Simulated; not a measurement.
A geometry relaxed with PBE-D3(BJ)/def2-TZVP, charge 0, multiplicity 2:

```xyz
6

N     -1.4314    -0.0205     0.1343
In     0.4879    -0.8581     0.4598
O      1.9056     0.6156     0.4754
H     -1.5906     0.7166     0.8338
H     -2.1669    -0.7186     0.2889
H      2.7955     0.2650     0.6530
```

### Question
Write the SMILES and the bond lengths and angles.

### Answer
`[NH2][In][OH]`
Bonded distances (Å): N1–In2 2.119, N1–H4 1.028, N1–H5 1.026, In2–O3 2.045, O3–H6 0.973. Angles (°): In2–N1–H4 108.6, In2–N1–H5 110.9, H4–N1–H5 105.9, N1–In2–O3 110.1, In2–O3–H6 112.1.
